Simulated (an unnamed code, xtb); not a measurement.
System: BH2, charge -1, multiplicity 1. 
Structure (B3LYP-D3(BJ)/def2-TZVP (unnamed code) minimum search):
```
B
H 1 1.2491
H 1 1.2491 2 101.33
```
Charge -1, spin multiplicity 1.

Harmonic wavenumbers from GFN2-xTB (xtb, at its own minimum), cm⁻¹: 659, 1199, 1258.

Give the harmonic wavenumbers at B3LYP-D3(BJ)/def2-TZVP (unnamed code, finite differences of forces, unscaled).

1124, 2186, 2188 cm⁻¹. Zero-point energy 7.9 kcal/mol.

From these and the geometry, give the ideal-gas thermochemistry at 298.15 K and 1 atm (rigid rotor, harmonic oscillator).

Point group C2v, rotational symmetry number 2. Rotational constants 474.4, 268.6, 171.5 GHz. S(trans) 33.60, S(rot) 11.98, S(vib) 0.06, S(elec, spin only) 0.00, S 45.6 cal/(mol K). H(298) - H(0) 2.38 kcal/mol; G - E(el) -3.4 kcal/mol.
